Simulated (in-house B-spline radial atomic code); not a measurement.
## PBE0 excitations of Ts5+

Method: PBE0. Computed with an all-electron radial atomic-structure program (B-spline basis): linear response of the closed shell [Rn] 5f14 6d10 7s2 with the functional's adiabatic kernel; scalar-relativistic (spin-free one-electron X2C), finite nucleus, no spin-orbit coupling, no double excitations, S, P, D and F terms only; shells from n = 5 respond. Only terms of natural parity with L up to 3 were computed.

The configuration is carried over from the isoelectronic series.

Spin-orbit coupling is strong here, so these LS terms don't match observed levels.

Command:
```bash
python run_td.py task.json out
```
Settings (radii: box in bohr, nucleus in fm):
```
Z                        117
electrons                112
configuration            [Rn] 5f14 6d10 7s2
hamiltonian              x2c
method                   pbe0
box_radius               16.35
rms_radius               6.1289
intervals                69
```

Time taken, with all properties: 6.8 s on 1 thread of Arm Neoverse N1, on a shared host.

The lowest states, in the order of their Tamm-Dancoff energies; the method's threshold (minus the highest occupied level) is 73.00 eV. Labels give the largest channel, * marks a mixed state, and oscillator strengths are full-response dipole values. Semilocal kernels can invert the small singlet-triplet splittings of Rydberg terms. Energies in eV:

```tsv
state	full response	Tamm-Dancoff	oscillator strength
7s → 7p 3P	21.737	21.812	-
7s → 7p 1P	24.282	24.538	1.46
6d → 7p 3P	31.37	31.41	-
6d → 7p 3F	?	?	-
6d → 7p 1F	32.26	32.26	-
6d → 7p 1P	?	?	?
7s → 6f 3F	39.17	39.21	-
7s → 8s 3S	39.35	39.35	-
7s → 8s 1S	40.03	40.06	-
7s → 6f 1F	40.33	40.35	-
```

Problem. Where does 6d → 7p 1P lie?

Solution. At 33.44 eV in full response, 33.60 eV in Tamm-Dancoff, oscillator strength 1.65.

Problem. Where does 6d → 7p 3F lie?

Solution. At 31.54 eV in full response, 31.59 eV in Tamm-Dancoff.

Problem. How large is the singlet-triplet splitting of 7s → 7p (P terms) in Tamm-Dancoff?

Solution. 2.73 eV, from the unrounded values.

Problem. What polarisabilities and dispersion coefficient does the method give?

Solution. Dipole 5.858 bohr³, quadrupole 10.93 bohr⁵, C6 41.82 hartree·bohr⁶ for two such species.
